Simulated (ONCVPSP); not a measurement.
**ytterbium: ONCV pseudisation with LDA (Perdew-Wang 92), scalar-relativistic reference atom.**

```
Element                 : Yb
Generator               : ONCVPSP 4.0.1
Type                    : optimised norm-conserving Vanderbilt (ONCV)
Functional              : LDA (Perdew-Wang 92)
Relativity              : scalar-relativistic
Frozen core             : [Kr]
Valence charge          : 34
Reference configuration : 4d10 4f14 5s2 5p6 6s2
Partial waves           : 5s+6s: rc 1.95 bohr, ncon 4, nbas 8, qcut 4.8 1/bohr, 2 projectors; 5p: rc 1.35 bohr, ncon 4, nbas 9, qcut 6.1 1/bohr, 3 projectors, debl 0.3 Ha; 4d: rc 0.60 bohr, ncon 5, nbas 8, qcut 16.6 1/bohr, 1 projector; 4f: rc 0.80 bohr, ncon 4, nbas 9, qcut 21 1/bohr, 2 projectors, debl 1 Ha
Local potential         : polynomial inside 0.60 bohr (lpopt 5, dvloc0 3 Ha)
Core correction         : Teter function fitted to the true core (icmod 2), fcfact 0.7
```

Does the generator finish with these settings?

No. ONCVPSP 4.0.1 stopped with "sratom123: lschfb convergence ERROR n,l,iter= 4 3 2": the all-electron bound-state solver failed for one shell.

The ONCVPSP run behind this lasted 0.02 s of wall time on one thread (processor not recorded).
